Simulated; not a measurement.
Reaction (redistribution): `C[SiH2]B(O)O` + `B[SiH](C)S` → `B[SiH](S)[SiH2]C` + `CB(O)O`

Isolated molecules relaxed with PBE0-D4/def2-TZVP; ΔE leaves out vibrations. CBS: MP2 limit from def2 TZ/QZ plus the TZ coupled-cluster correction, frozen cores. This one scheme is used for every species. DFT in def2-TZVPP. Each species was taken in one conformer, which may not be the lowest.

| level | ΔE (kJ/mol) |
| --- | --- |
| PBE0-D4 | -38.9 |
| ωB97M-V | -31.3 |
| MP2/def2-TZVPP | -32.5 |
| CCSD(T)/def2-TZVPP | -33.0 |

Question: What does CCSD(T)/CBS give? (Estimate.)

Answer: the program gave: -33.2 kJ/mol. The listed levels differ from it by -5.7, 1.9, 0.7, 0.2 kJ/mol.

Largest T1 diagnostic among the species: 0.013.

The D4 term adds −3.7 kJ/mol with B3LYP and −2.3 kJ/mol with PBE0; it sums over pairs of atoms, weighted by their polarisabilities, and B3LYP, whose exchange is more repulsive, gets the larger term.

B3LYP here is the variant with VWN-RPA as its local correlation; programs differ in this.

CCSD(T)/CBS has its own doubt, a few kJ/mol and more with outer-core shells, so smaller differences from it don't rank the levels.

Wall times of runs on species here: CCSD(T)/def2-TZVPP single point (4 runs), 4.2 s to 19 min each. They ran on 2 to 4 threads of Arm Neoverse N1 or Arm Neoverse V1 (where recorded), plus one NVIDIA H100 GPU for one of the runs. Some shared hosts and GPUs; development build.
